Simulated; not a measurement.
Program: an electronic-structure code.

Input file:

```yaml
crystal:
  periodic: [false, false, false]
  atoms:
    - { symbol: C, position_ang: [-0.882664, -0.889484, 1.421665] }
    - { symbol: Si, position_ang: [0.51599, -0.100955, 0.455487] }
    - { symbol: Cl, position_ang: [2.334143, -0.017852, 1.514943] }
    - { symbol: C, position_ang: [0.584632, -0.178518, -1.395203] }
    - { symbol: C, position_ang: [0.223499, 1.240667, -0.798382] }
    - { symbol: Cl, position_ang: [-1.443588, 1.924432, -1.162631] }
    - { symbol: H, position_ang: [-0.725922, -1.97558, 1.539894] }
    - { symbol: H, position_ang: [-1.830843, -0.725123, 0.879272] }
    - { symbol: H, position_ang: [-0.971225, -0.437911, 2.424667] }
    - { symbol: H, position_ang: [1.527206, -0.218413, -1.963846] }
    - { symbol: H, position_ang: [-0.237886, -0.703127, -1.908291] }
    - { symbol: H, position_ang: [0.983458, 2.026464, -0.973476] }
basis:
  gaussian: { orbitals: STO-3G }
hamiltonian:
  xc: pbe
md:
  timestep: 3.0
  n_steps: 25
  ensemble: nve
  temperature: 400.0
  initial_velocities: maxwell_boltzmann
  seed: 351780
  friction: 0.01
scf:
  lower_state_search: "off"
```

Launched with:

```bash
$ dft run input.yaml --threads 1 --pin off --max-ram 2048MiB --backend cpu --events-out ev --progress --plain --runs-dir out
```

Problem. What happens when this is run?

Solution. The input was rejected before any iteration.

```
Error: invalid value for `md.friction`: only applies to ensemble: nvt_langevin or npt_langevin — drop it or switch ensemble
```

Run time: the PBE/STO-3G dynamics run behind this (12 atoms in its input) lasted 0.03 s of wall time on one thread of Arm Neoverse V1. The host was shared, so the time is rough. The program was a development build.
